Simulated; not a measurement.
Ba4+, configuration [Kr] 4d10 5s2 5p3 6s1 (not the ground configuration). All-electron calculation, scalar-relativistic Kohn-Sham, LDA (Slater exchange, Perdew-Wang correlation), spin-polarised, spherical densities, finite nucleus; open shells are filled with parallel spins first (spin-orbit coupling, left out, can overturn this in heavy ions); Fermi nuclear charge, rms radius 4.8378 fm. Program: a radial shooting solver on a logarithmic mesh with Libxc functionals.

Normalised radial functions P(r) = r R(r), r in bohr:

| r | 4d down | 5p down | 6s down |
|---|---|---|---|
| 0.001387 | 0.0000 | 0.0012 | 0.0219 |
| 0.001615 | 0.0000 | 0.0015 | 0.0248 |
| 0.001865 | 0.0000 | 0.0019 | 0.0279 |
| 0.002171 | 0.0000 | 0.0025 | 0.0314 |
| 0.002507 | 0.0001 | 0.0033 | 0.0351 |
| 0.002919 | 0.0001 | 0.0043 | 0.0393 |
| 0.003371 | 0.0001 | 0.0055 | 0.0436 |
| 0.003924 | 0.0002 | 0.0071 | 0.0483 |
| 0.004532 | 0.0003 | 0.0091 | 0.0530 |
| 0.005276 | 0.0004 | 0.0118 | 0.0580 |
| 0.006093 | 0.0007 | 0.0151 | 0.0626 |
| 0.007093 | 0.0010 | 0.0195 | 0.0672 |
| 0.008192 | 0.0015 | 0.0248 | 0.0710 |
| 0.009537 | 0.0023 | 0.0317 | 0.0740 |
| 0.01101 | 0.0034 | 0.0399 | 0.0755 |
| 0.01282 | 0.0051 | 0.0505 | 0.0752 |
| 0.01481 | 0.0074 | 0.0627 | 0.0725 |
| 0.01724 | 0.0111 | 0.0780 | 0.0664 |
| 0.01991 | 0.0161 | 0.0950 | 0.0572 |
| 0.02318 | 0.0238 | 0.1153 | 0.0431 |
| 0.02677 | 0.0340 | 0.1365 | 0.0254 |
| 0.03116 | 0.0493 | 0.1599 | 0.0024 |
| 0.03599 | 0.0692 | 0.1815 | -0.0229 |
| 0.04189 | 0.0977 | 0.2015 | -0.0517 |
| 0.04838 | 0.1336 | 0.2146 | -0.0786 |
| 0.05632 | 0.1826 | 0.2182 | -0.1030 |
| 0.06505 | 0.2408 | 0.2079 | -0.1183 |
| 0.07573 | 0.3149 | 0.1779 | -0.1213 |
| 0.08746 | 0.3956 | 0.1286 | -0.1079 |
| 0.1018 | 0.4874 | 0.0541 | -0.0742 |
| 0.1176 | 0.5730 | -0.0341 | -0.0248 |
| 0.1369 | 0.6493 | -0.1365 | 0.0400 |
| 0.1581 | 0.6928 | -0.2277 | 0.1032 |
| 0.184 | 0.6892 | -0.2976 | 0.1564 |
| 0.2125 | 0.6218 | -0.3190 | 0.1785 |
| 0.2474 | 0.4701 | -0.2772 | 0.1589 |
| 0.2858 | 0.2479 | -0.1715 | 0.0955 |
| 0.3327 | -0.0567 | -0.0015 | -0.0094 |
| 0.3842 | -0.3838 | 0.1859 | -0.1221 |
| 0.4473 | -0.7251 | 0.3648 | -0.2204 |
| 0.5165 | -0.9971 | 0.4680 | -0.2603 |
| 0.6013 | -1.1849 | 0.4649 | -0.2221 |
| 0.6945 | -1.2441 | 0.3405 | -0.1087 |
| 0.8085 | -1.1813 | 0.0973 | 0.0658 |
| 0.9337 | -1.0271 | -0.1953 | 0.2378 |
| 1.087 | -0.8059 | -0.5051 | 0.3683 |
| 1.255 | -0.5837 | -0.7390 | 0.3978 |
| 1.461 | -0.3742 | -0.8756 | 0.3053 |
| 1.688 | -0.2205 | -0.8846 | 0.1109 |
| 1.965 | -0.1112 | -0.7821 | -0.1604 |
| 2.269 | -0.0507 | -0.6171 | -0.4152 |
| 2.642 | -0.0188 | -0.4222 | -0.6111 |
| 3.051 | -0.0062 | -0.2587 | -0.6839 |
| 3.552 | -0.0015 | -0.1325 | -0.6350 |
| 4.102 | -0.0003 | -0.0598 | -0.5018 |
| 4.775 | 0.0000 | -0.0212 | -0.3282 |
| 5.514 | 0.0000 | -0.0064 | -0.1837 |
| 6.42 | 0.0000 | -0.0014 | -0.0808 |
| 7.414 | 0.0000 | -0.0002 | -0.0298 |
| 8.631 | 0.0000 | 0.0000 | -0.0080 |
| 9.968 | 0.0000 | 0.0000 | -0.0018 |

4d down: eigenvalue -134.25 eV, 1 radial node at r = 0.324 bohr, <r> = 0.794 bohr, 90 % of the charge inside 1.19 bohr. 5p down (empty): eigenvalue -56.186 eV, 3 radial nodes at r = 0.111, 0.333, 0.850 bohr, <r> = 1.74 bohr, 90 % of the charge inside 2.51 bohr. 6s down (empty): eigenvalue -28.878 eV, 5 radial nodes at r = 0.0316, 0.125, 0.329, 0.766, 1.80 bohr, <r> = 3.23 bohr, 90 % of the charge inside 4.52 bohr.

Cost: the calculation behind this took 0.22 s of wall time on one thread (processor not recorded).
